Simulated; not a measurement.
A set of 12 reactions (redistribution), with CCSD(T)/CBS values in kJ/mol:

| reaction | ΔE |
| --- | --- |
| `CO[Si]Br` + `[OH][GaH][SH]` → `S[Si]Br` + `C[O][GaH][OH]` | 79.7 |
| `[SiH3][SiH2]SCS` + `N=C(O)[SiH3]` → `N=C(O)[SiH2][SiH3]` + `[SiH3]SCS` | 1.4 |
| `[OH][Ga]([F])[Br]` + `[OH][Al]([Cl])[O][SiH3]` → `[OH][Ga]([F])[O][SiH3]` + `[OH][Al]([Cl])[Br]` | 51.0 |
| `[SiH3][S][AlH][SH]` + `C[O][Ga]([NH2])[NH2]` → `C[O][AlH][S][SiH3]` + `[NH2][Ga]([NH2])[SH]` | -55.8 |
| `F[SiH](F)[SiH](Cl)Cl` + `CO[SiH](N)O` → `O[SiH](F)[SiH](Cl)Cl` + `CO[SiH](N)F` | -13.7 |
| `[F][Ge]1([Cl])[CH]=[CH]1` + `N[SiH](Cl)Cl` → `[Cl][GeH]1[CH]=[CH]1` + `N[Si](F)(Cl)Cl` | -110.6 |
| `C=C[SiH](O)Cl` + `CBBN` → `C=C[SiH](N)Cl` + `CBBO` | 43.6 |
| `N[BH][SbH2]` + `[OH][Sc]([Cl])[Cl]` → `O[BH][SbH2]` + `[NH2][Sc]([Cl])[Cl]` | 74.1 |
| `[OH][Ga]([F])[Br]` + `[Br][InH][Br]` → `[OH][GaH][Br]` + `[F][In]([Br])[Br]` | 22.8 |
| `[OH][Ga]([F])[Br]` + `[CH3][AlH][SiH2]Cl` → `[OH][Ga]([F])[Cl]` + `[CH3][AlH][SiH2]Br` | 4.2 |
| `[CH3][Ga]([NH2])[Cl]` + `CB(N)Br` → `[NH2][Ga]([Cl])[Br]` + `CB(C)N` | -33.9 |
| `[CH3][Y]([NH2])[NH2]` + `N[SiH](O)O` → `[NH2][Y]([NH2])[OH]` + `C[SiH](N)O` | -84.7 |

Gas-phase electronic energies from the program, PBE0-D4/def2-TZVP geometries. CCSD(T)/CBS adds triple-zeta CCSD(T) − MP2 to the extrapolated MP2 energy (def2 sets, frozen cores). This one scheme is used for every species. Functionals use def2-TZVPP. B3LYP here is the variant with VWN-RPA as its local correlation; programs differ in this. def2 core potentials past Kr. For Br, Ga, Ge, In, Sb, Sc, Y outer-core shells are correlated without core-valence functions, which leaves a few kJ/mol of doubt a bond. Scalar relativity is left out up to krypton. One conformer a species, not always the lowest. Close contacts that the SMILES don't draw, and that count in the energies: Br···Al 2.67 Å in `[CH3][AlH][SiH2]Br`.

Give the mean, mean absolute and largest difference (level minus CCSD(T)/CBS, kJ/mol) for: PBE-D4, r2SCAN-D4, PBE0-D4, B3LYP-D4, PBE, PBE0, B3LYP, SCS-MP2/def2-TZVPP, CCSD(T)/def2-TZVPP, MP2/def2-QZVPP, SCS-MP2/def2-QZVPP, HF/CBS(def2), MP2/CBS(def2), CCSD/CBS(def2). (Best estimate.)

The calculation gave: 
```json
{"level": "PBE-D4", "mean": "-0.7", "mean absolute": "3.1", "largest": "9.0"}
{"level": "r2SCAN-D4", "mean": "-0.5", "mean absolute": "2.5", "largest": "-5.1"}
{"level": "PBE0-D4", "mean": "-0.1", "mean absolute": "2.1", "largest": "-5.9"}
{"level": "B3LYP-D4", "mean": "0.2", "mean absolute": "3.2", "largest": "7.1"}
{"level": "PBE", "mean": "-0.5", "mean absolute": "3.0", "largest": "10.3"}
{"level": "PBE0", "mean": "0.1", "mean absolute": "2.3", "largest": "-6.0"}
{"level": "B3LYP", "mean": "0.6", "mean absolute": "4.2", "largest": "8.1"}
{"level": "SCS-MP2/def2-TZVPP", "mean": "1.3", "mean absolute": "2.5", "largest": "11.2"}
{"level": "CCSD(T)/def2-TZVPP", "mean": "1.2", "mean absolute": "2.4", "largest": "11.2"}
{"level": "MP2/def2-QZVPP", "mean": "0.3", "mean absolute": "1.6", "largest": "5.5"}
{"level": "SCS-MP2/def2-QZVPP", "mean": "0.7", "mean absolute": "1.8", "largest": "5.1"}
{"level": "HF/CBS(def2)", "mean": "2.3", "mean absolute": "8.9", "largest": "-22.2"}
{"level": "MP2/CBS(def2)", "mean": "-0.2", "mean absolute": "1.8", "largest": "-4.4"}
{"level": "CCSD/CBS(def2)", "mean": "0.3", "mean absolute": "1.5", "largest": "3.7"}
```

The largest T1 diagnostic in the set is 0.015, for `O[BH][SbH2]` (customary mark 0.02).

CCSD(T)/CBS is a level of theory with its own doubt, and the functionals carry their triple-zeta basis error, so these figures describe this set and don't rank the functionals.

Wall times of runs on species here (4 to 13 atoms): PBE-D4/def2-TZVPP single point (46 runs), 0.8 to 16 s each on 2 to 4 threads; B3LYP-D4/def2-TZVPP single point (46 runs), 1.4 to 18 s each on 2 to 4 threads; r2SCAN-D4/def2-TZVPP single point (46 runs), 1.5 to 17 s each on 2 to 4 threads; CCSD(T)/def2-QZVPP single point (2 runs), 16 to 30 s each on one NVIDIA H100 GPU, with 2 threads; PBE0-D4/def2-TZVP relaxation (46 runs), 5.5 s to 9 min each on 2 to 4 threads, plus one NVIDIA H100 GPU for one of the runs; PBE0-D4/def2-TZVP vibrational analysis (42 runs), 22 s to 8.5 min each on 2 to 4 threads, plus one NVIDIA H100 GPU for one of the runs. They ran on various AMD EPYC, Arm Neoverse and Intel Xeon processors (where recorded). Some hosts and some GPUs were shared with other jobs. The program was a development build.
